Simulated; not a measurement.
Ionisation ladder of nitrogen, from N to N6+. Each ion is in the ground configuration listed by NIST, and IE = E(next ion) - E(this ion), with E = 0 for the bare nucleus. Calculated with a radial shooting solver on a logarithmic mesh with Libxc functionals: scalar-relativistic Kohn-Sham, BLYP, spin-polarised, spherical densities, finite nucleus; open shells are filled with parallel spins first; Fermi nuclear charge, rms radius 2.5582 fm.

species  configuration  E (hartree)  IE, Delta-SCF (eV)  -e(HOMO) (eV)   HOMO  <r> HOMO (bohr)  IE, NIST (eV)       kind  error (eV)
N         [He] 2s2 2p3    -54.62531              14.729          8.077  2p up             1.43         14.534       exp.      +0.194
N+        [He] 2s2 2p2    -54.08404              30.035         21.915  2p up             1.25         29.601  semi-emp.      +0.433
N2+       [He] 2s2 2p1    -52.98029              47.755         38.563  2p up             1.13         47.445  semi-emp.      +0.310
N3+           [He] 2s2    -51.22533              76.467         68.072     2s             1.11         77.474       exp.      -1.007
N4+           [He] 2s1    -48.41523              98.715         89.526  2s up             1.04         97.890       exp.      +0.825
N5+               [He]    -44.78753              552.12         512.07     1s            0.227         552.07     theory        +0.1
N6+                1s1    -24.49755              666.61         622.93  1s up            0.215         667.05     theory        -0.4

Reference values: NIST Atomic Spectra Database (exp. = measured, semi-emp. = semi-empirical, theory = theoretical value adopted there). The ionisation energy per charge of the ion left behind rises most, in proportion, at N5+ ([He]), from 19.743 to 92.020 eV. Against the entries that are not theoretical the mean signed error is +0.6 % and the largest +1.5 %. Open shells are spherical and high-spin; term and fine-structure splittings are not resolved.

Cost: 7 timed runs behind this took 0.06 to 0.24 s of wall time each (median 0.19 s), on one thread (processor not recorded).
